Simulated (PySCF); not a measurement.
Match the calculated data to a structure.

All candidates are C6H9S (charge -1).

| technique | computed result |
| --- | --- |
| NMR, other nuclei | isotropic shieldings of nuclei other than C and H, by class: 581 (1 S) ppm [GIAO PBE0/pcSseg-1] |
| 1H NMR | chemical shifts (computed TMS as zero) by class: 7.90 (1 H), 4.54 (1 H), 4.50 (1 H), 2.11 (2 H), 0.21 (2 H), -0.07 (2 H) ppm [GIAO PBE0/pcSseg-1] |
| 13C NMR | chemical shifts (computed TMS as zero) by class: 163.8 (1 C), 106.1 (1 C), 61.4 (1 C), 31.0 (1 C), 23.6 (2 C) ppm [GIAO PBE0/pcSseg-1] |
| Rotational structure | rotational constants A, B, C: 3.215, 1.606, 1.256 GHz [GFN2-xTB] |

The electronic properties come from PySCF, for the isolated species, density fitting. Levels stand in brackets. Isolated species at its GFN2-xTB geometry (one conformer only). The HOMO energy is positive, so at this level the finite basis confines the outermost electrons. No diffuse functions stand in pcSseg-1, which bears on an anion's orbital energies. NMR classes are plain means over equivalent atoms (diastereotopic ones count apart unless rotation or inversion swaps them), as if these changed places fast.

Question: Which candidate is it?
A. `[S-]C1(C2CC2)CC1`
B. `C=C(C)[C@@H]1C[C@@H]1[S-]`
C. `C=CCC1([S-])CC1`

Answer: C. It is `C=CCC1([S-])CC1`. Numbering: `[CH2:1]=[CH:2][CH2:3][C:4]1([S-:5])[CH2:6][CH2:7]1`. 6 carbons fall into 5 classes; from least to most shielded: alkene CH carbon [C2] (163.8 ppm), terminal =CH2 carbon [C1] (106.1 ppm), allylic carbon [C3] (61.4 ppm), ring sp3 carbon bound to sulfur [C4] (31.0 ppm), three-membered-ring carbon [C6/C7] (23.6 ppm, 2 C, up to 6.5 ppm apart in this geometry). Hydrogen classes from least to most shielded: 1 H on an alkene CH carbon, C2 (7.90 ppm), 1 H on a terminal =CH2 carbon, C1 (4.54 ppm), 1 H on a terminal =CH2 carbon, C1 (4.50 ppm), 2 H on an allylic carbon, C3 (2.11 ppm, a mean of values up to 1.6 ppm apart in this geometry), 2 H on 2 three-membered-ring carbons, C6/C7 (0.21 ppm), 2 H on 2 three-membered-ring carbons, C6/C7 (-0.07 ppm). The other shieldings belong to: 581 ppm, thiolate sulfur [S5]. The optimised geometry has point group C1 and is an asymmetric top.

The others, at the same levels:
- `[S-]C1(C2CC2)CC1` fails: it has 4 carbon classes against 5; its computed 13C shifts are 28.3 (1 C), 27.3 (1 C), 20.2 (2 C), 5.2 (2 C) ppm, 1H shifts are 1.89 (1 H), -0.11 (2 H), -0.17 (2 H), -0.20 (2 H), -0.63 (2 H) ppm and rotational constant A is 3.426 GHz (against 3.215 GHz).
- `C=C(C)[C@@H]1C[C@@H]1[S-]` fails: it has 6 carbon classes against 5; its computed 13C shifts are 167.5 (1 C), 98.9 (1 C), 37.4 (1 C), 32.1 (1 C), 27.0 (1 C), 25.8 (1 C) ppm, 1H shifts are 4.26 (1 H), 4.26 (1 H), 3.19 (1 H), 2.89 (3 H), 1.16 (1 H), 0.84 (1 H), -0.27 (1 H) ppm and rotational constant A is 3.522 GHz (against 3.215 GHz).

Each candidate is one conformer, not necessarily the lowest. Dipoles, sizes and rotational constants follow the conformer. The torsions of the flexible species, by atom-mapped SMILES:
- `[CH2:1]=[CH:2][CH2:3][C:4]1([S-:5])[CH2:6][CH2:7]1`: C1–C2–C3–C4 -123°, C2–C3–C4–S5 -71°
- `[S-:1][C:2]1([CH:3]2[CH2:4][CH2:5]2)[CH2:6][CH2:7]1`: S1–C2–C3–C4 173°
- `[CH2:1]=[C:2]([CH3:3])[C@@H:4]1[CH2:5][C@@H:6]1[S-:7]`: C1–C2–C4–C5 -151°

Run times: 3 timed runs behind this (PBE0/pcSseg-1 NMR shielding; inputs of 16 atoms) took 23 to 75 s of wall time each, on one thread of AMD EPYC or Arm Neoverse V1 (where recorded). Some hosts were shared with other jobs.
